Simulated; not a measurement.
The program was given this input:
Input:
```yaml
crystal:
  periodic: [false, false, false]
  atoms:
    - {symbol: B, position_ang: [-0.00000000, -0.00000000, -0.57858715]}
    - {symbol: N, position_ang: [0.00000000, 0.00000000, 0.65947657]}
    - {symbol: H, position_ang: [-0.00000000, -0.00000000, -1.72340024]}
basis:
  gaussian:
    orbitals: pc-1.json
hamiltonian:
  xc: b3lyp
magnetization: {spin_polarized: true, initial_magnetization: 1}
```
The basis file holds pc-1 in the JSON format of the Basis Set Exchange.

**Question.** What does this run give for the number of basis functions, <S^2>?

**Answer.** 
* **number of basis functions**: 33
* **<S^2>**: 0.752
